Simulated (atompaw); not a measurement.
## PBE PAW (atompaw) dataset for Si (Z = 14), non-relativistic all-electron reference.

* Element: silicon
* Generator: atompaw 4.2.0.5
* Type: PAW
* Functional: PBE
* Relativity: non-relativistic
* Frozen core: [Ne]
* Valence charge: 4
* Reference configuration: 3s2 3p0 (charge +2)
* Partial waves: 3s (bound): rc 2.05 bohr; 3s channel at 2.6 Ry: rc 2.05 bohr; 3p (bound, empty): rc 1.45 bohr; 3p channel at 2 Ry: rc 1.45 bohr
* Local potential: bessel scheme, radius 1.75 bohr
* Core correction: smooth core density matched at 1.70 bohr
* Augmentation charge: besselshape compensation charge, radius 1.90 bohr; PAW radius 2.05 bohr; waves and projectors: custom polynom2 7 10 vanderbiltortho

All-electron outer shells of the reference configuration (PBE, non-relativistic, ld1.x):

```csv
shell,level (eV),outermost node (bohr),outermost maximum (bohr)
3s,-28.48,0.72,1.71
3p,-20.52,0.71,1.91
```

**Question.** Does the generator finish with these settings?

**Answer.** Yes, a potential is produced.

**Question.** Estimate the cutoffs (Ry, on a coarse ladder) from which the occupation-weighted sum of valence levels, in a spherical-Bessel basis at the reference potential, stays within 10 and 1 mRy of its value at 400 Ry.

**Answer.** 8 Ry and 12 Ry.

**Question.** Does the potential have ghost states?

**Answer.** No extra level below or beside the all-electron valence levels (s, p, d, f tested).

**Question.** Is the overlap operator S = 1 + Σ q|β⟩⟨β| positive definite (Bessel basis up to 400 Ry)?

**Answer.** Yes: its lowest eigenvalue is 0.21 (s channel).

The atompaw run behind this took 0.44 s (wall time) on one thread (processor not recorded).
